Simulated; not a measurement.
Valence configurations of the nobelium ion No2+ (all share [Rn]). Calculated with a radial shooting solver on a logarithmic mesh with Libxc functionals: scalar-relativistic Kohn-Sham, PBE, spin-polarised, spherical densities, finite nucleus; open shells are filled with parallel spins first (spin-orbit coupling, left out, can overturn this in heavy ions); Fermi nuclear charge, rms radius 5.9 fm (estimated from 0.836 A^(1/3) + 0.57 fm). Energies are relative to 5f14; eigenvalues in eV for spin up.

valence           E (eV)  moment (Bohr magnetons)    e(5f)    e(6d)    e(7p)    e(7s)
5f14               0.000                        0  -20.946        -        -        -
5f13.5 6d0.5       4.348                        1  -23.593  -13.957        -        -
5f13.5 7p0.5       5.974                        1  -25.223        -  -11.640        -
5f13 7s1           6.769                        2  -27.824        -        -  -18.417
5f13 6d1           9.348                        2  -26.244  -14.910        -        -
5f12 6d2          21.384                        4  -31.575  -16.700        -        -
5f11.5 6d0.5 7s2  26.778                        3  -37.983  -19.420        -  -20.453
5f12 7p2          32.559                        4  -38.519        -  -14.878        -
5f11 6d1 7s2      35.611                        4  -40.824  -20.357        -  -20.986
5f10 6d1 7s2 7p1  64.428                        6  -50.323  -24.654  -15.251  -23.842

NIST lists [Rn] 5f14 as the ground configuration; this level of theory agrees among the configurations tried. The energies are those of spherical high-spin densities, not of single terms.

Time and hardware: 10 timed runs behind this took 0.26 to 0.31 s of wall time each (median 0.28 s), on one thread (processor not recorded).
